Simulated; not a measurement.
`[CH3][Al]([SiH3])[SH]` + `OC(F)(F)F` → `FC(F)(F)O[SiH3]` + `[CH3][AlH][SH]` at 700 K and 1 bar (cleavage of the Si–Al bond).

Isolated molecules relaxed with PBE0-D4/def2-TZVP; ΔE leaves out vibrations. CCSD(T)/CBS adds triple-zeta CCSD(T) − MP2 to the extrapolated MP2 energy (def2 sets, frozen cores). This one scheme is used for every species. One conformer a species, not always the lowest.

```tsv
species	CCSD(T)/CBS energy (Eh)	H − E (kJ/mol)	S (J/(mol·K))
`[CH3][Al]([SiH3])[SH]`	-971.18018	272.3	532.4
`OC(F)(F)F`	-413.21409	127.1	364.8
`FC(F)(F)O[SiH3]`	-703.52608	191.8	463.2
`[CH3][AlH][SH]`	-680.89694	198.6	411.7
```

H − E and S are ideal-gas, rigid-rotor, harmonic terms from PBE0-D4/def2-TZVP, for one conformer and one mirror image of each species. 1 Eh = 2625.50 kJ/mol, R = 8.31446 J/(mol·K).

**Question.** By hand: ΔE, ΔH, ΔS and ΔG.

**Answer.** ΔE = (-703.52608) + (-680.89694) − (-971.18018) − (-413.21409) = -0.02875 Eh = -75.5 kJ/mol. Δ(H − E) = 191.8 + 198.6 − 272.3 − 127.1 = -9.0, so ΔH = -84.5 kJ/mol. ΔS = 463.2 + 411.7 − 532.4 − 364.8 = -22.3 J/(mol·K). ΔG = -84.5 − 700 × (-22.3)/1000 = -68.9 kJ/mol.

**Question.** By hand: the equilibrium constant, and the temperature at which ΔG would vanish if ΔH and ΔS stayed fixed.

**Answer.** log₁₀ K = −ΔG/(RT ln 10) = 5.1. ΔG = 0 at ΔH/ΔS = 3789 K, far beyond where these terms or the molecules hold.

ΔH outweighs TΔS. A doubt of 5 kJ/mol in ΔE shifts log₁₀ K by 0.4 here. Other conformers and mirror images would add mixing entropy, several J/(mol·K) or more a flexible species. Modes under 60 cm⁻¹, often nearly free rotors, make the harmonic entropy too high. These are equilibria of isolated gas molecules and say nothing of rates. Largest T1 diagnostic: 0.012 (customary marks: 0.02 for closed shells, 0.045 for open ones).

Wall times of runs on species here (6 to 11 atoms): PBE0-D4/def2-TZVP relaxation (4 runs), 16 to 48 s each; PBE0-D4/def2-TZVP vibrational analysis (4 runs), 60 s to 2.5 min each. They ran on 2 to 4 threads of Arm Neoverse V1 (where recorded). Some hosts were shared with other jobs. The program was a development build.
